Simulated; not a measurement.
Calculated with an electronic-structure code (gas phase, PBE0-D4/def2-TZVP geometries, no zero-point term in ΔE). CCSD(T)/CBS is the MP2 limit (def2-TZVPP, def2-QZVPP) plus CCSD(T) − MP2 in def2-TZVPP, frozen cores. DFT in def2-TZVPP. Each species was taken in one conformer, which may not be the lowest.

Consider the formal exchange of groups at the Si–N bond: `[AlH2][N]([SiH3])[SiH3]` + `COC=O` → `O=COC[SiH3]` + `[AlH2][NH][SiH3]`.

```tsv
level	ΔE (kJ/mol)
r2SCAN-D4	70.1
CCSD/CBS(def2)	74.6
```

Task: What does CCSD(T)/CBS give? (An estimate is asked.)

Result: The calculation gave: +74.3 kJ/mol. The listed levels differ from it by -4.2, 0.3 kJ/mol.

Largest T1 diagnostic among the species: 0.015.

From PBE to PBE0 (25 % exact exchange), in def2-TZVPP and without D4, ΔE moves by +6.0 kJ/mol. The D4 term adds +6.0 kJ/mol with B3LYP and +3.2 kJ/mol with PBE0; it sums over pairs of atoms, weighted by their polarisabilities, and B3LYP, whose exchange is more repulsive, gets the larger term.

B3LYP here is the variant with VWN-RPA as its local correlation; programs differ in this.

CCSD(T)/CBS has its own doubt, a few kJ/mol and more with outer-core shells, so smaller differences from it don't rank the levels.

Wall times of runs on species here (8 to 12 atoms): PBE0-D4/def2-TZVPP single point (4 runs), 1 to 2.9 s each; PBE0-D4/def2-TZVP vibrational analysis (3 runs), 68 to 92 s each. They ran on 2 to 4 threads of various AMD EPYC, Arm Neoverse and Intel Xeon processors (where recorded). Some hosts were shared with other jobs. The program was a development build.
